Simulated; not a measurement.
Q: Successive ionisation energies (eV) of one element, from differences of total energies of ions in their ground configurations, starting at charge 0: 4.030, 20.684, 30.120, 40.105, 50.555, 68.328, 80.598, 109.33, 123.42, 179.80, 201.56. Method: Dirac Kohn-Sham, PBE, spin-unpolarised, spherical densities, finite nucleus; open shells fill j = l - 1/2 first; Fermi nuclear charge, rms radius 5.6951 fm; computed with a radial shooting solver on a logarithmic mesh with Libxc functionals. Which element is it?

A: Francium (Z = 87). The first species listed is Fr in [Rn] 7s1, the last Fr10+ in [Xe] 4f14 5d9.

Run times: 12 timed runs behind this needed 0.15 to 3.2 s of wall time each (median 0.17 s), on one thread (processor not recorded).
